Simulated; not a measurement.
## One elementary step

Start structure (CH6N2Si, closed shell), relaxed at PBE0-D4/def2-TZVP:

| atom | x (Å) | y (Å) | z (Å) |
| --- | --- | --- | --- |
| H1 | -0.8026 | -2.1207 | 0.9356 |
| N2 | -0.0822 | -1.4804 | 0.6352 |
| C3 | -0.5064 | -0.2465 | 0.2261 |
| Si4 | 0.8134 | 0.9140 | -0.4968 |
| N5 | -1.7191 | 0.1017 | 0.4254 |
| H6 | 0.7285 | -1.8894 | 0.2067 |
| H7 | 0.1106 | 1.9529 | -1.2888 |
| H8 | 1.5819 | 1.5512 | 0.6029 |
| H9 | 1.7641 | 0.1635 | -1.3631 |
| H10 | -1.8884 | 1.0539 | 0.1169 |

The step: CH₆N₂Si ([NH][C]([NH2])[SiH3]) → CH₆N₂Si ([NH][C]([NH2])[SiH3]); bonds formed: H1–N5; bonds broken: H1–N2. Basis: def2-TZVPP and def2-QZVPP; cores frozen in the correlated methods. Extrapolation: Hartree–Fock as exp(−7.88 √X), correlation as X^−2.97. Energies below are by CCSD(T) at an estimated basis limit (MP2 extrapolated from triple and quadruple zeta, plus CCSD(T) − MP2 in triple zeta).

**Question.** What are the electronic barrier and the energy of the step, from the start structure to the end structure? (To be estimated.)

**Answer.** By the calculation: Barrier 1.936 eV; step energy 0.000 eV (both ends alike: a degenerate step); reverse barrier, their difference, 1.936 eV. Barrier and step energy count from the start structure, the reverse barrier from the end structure.

The saddle point: One imaginary mode of 1944i cm⁻¹.
| pair | start (Å) | saddle (Å) | end (Å) |
| --- | --- | --- | --- |
| H1–N5 | 2.46 | 1.34 | 1.01 |
| H1–N2 | 1.01 | 1.35 | 2.46 |

Zero-point energy (harmonic, PBE0-D4): ZPE is 1.993 eV at the start and 1.834 eV at the saddle, so the barrier goes from 1.936 to 1.776 eV.

No T1 diagnostic of these runs exceeds 0.019.

Labels in which every atom is bracketed show which atoms are joined, not bond orders.

For scale, one of the runs: CCSD(T)/def2-TZVPP, 219 basis functions, launched by `dft run in.yaml --threads 4 --pin off --events-out ev --progress --plain --max-ram 9574MiB`. The run took 59 s on 4 CPU threads of an Arm Neoverse V1 (shared host), with 3.4 GiB of host memory at its peak.
